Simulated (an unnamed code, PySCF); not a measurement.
Isomers of CH5BN2. Gas-phase values, no solvent. One relaxed conformer stands for each species; it need not be the lowest. Strings in code marks are SMILES.

Quantity: vertical ionisation energy (energy after one electron is removed minus that of the parent at the parent's geometry), in eV.

Level 1: frozen-core CCSD(T)/cc-pVTZ // B3LYP-D3(BJ)/def2-TZVP (unnamed code)
Level 2: B3LYP-D3(BJ)/def2-TZVP (PySCF)
Level 3: frozen-core MP2/cc-pVTZ // B3LYP-D3(BJ)/def2-TZVP (unnamed code)
Level 4: minus the HOMO energy of B3LYP-D3(BJ)/def2-TZVP (PySCF)

```json
[
 {"species": "`N=BCN`", "level 1": "9.55", "level 2": "9.46", "level 3": "9.74", "level 4": "6.82"},
 {"species": "`[H]/N=B/NC`", "level 1": "9.16", "level 2": "9.03", "level 3": "9.62", "level 4": "6.60"},
 {"species": "`N/B=C/N`", "level 1": "7.05", "level 2": "6.99", "level 3": "7.10", "level 4": "4.57"}
]
```
